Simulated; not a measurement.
`C=NB(F)F` at its PBE0-D4/def2-TZVP geometry, where that method's forces vanish. The species carries charge 0 and has multiplicity 1.

```xyz
7

C    -0.5200   -0.3051    1.1251
N     0.2901   -0.3247    0.1781
B     0.5521    0.2494   -1.0731
F     0.1214   -0.3212   -2.1888
F     1.3352    1.3125   -1.1851
H    -1.4075    0.3398    1.1477
H    -0.3714   -0.9507    1.9962
```

Q: What forces (eV/Å) does PBE-D4/def2-TZVPP give on these atoms? (An estimate is asked.)

A: Computed: 
```
C1  -0.349 -0.021  0.456
N2   0.446 -0.116 -0.350
B3  -0.092 -0.093  0.263
F4  -0.240 -0.335 -0.581
F5   0.431  0.567 -0.027
H6  -0.212  0.145  0.022
H7   0.017 -0.146  0.218
```

Wall time of a run on this molecule: PBE0-D4/def2-TZVP vibrational analysis, 74 s. It ran on 2 threads of Arm Neoverse V2. Shared host; development build.
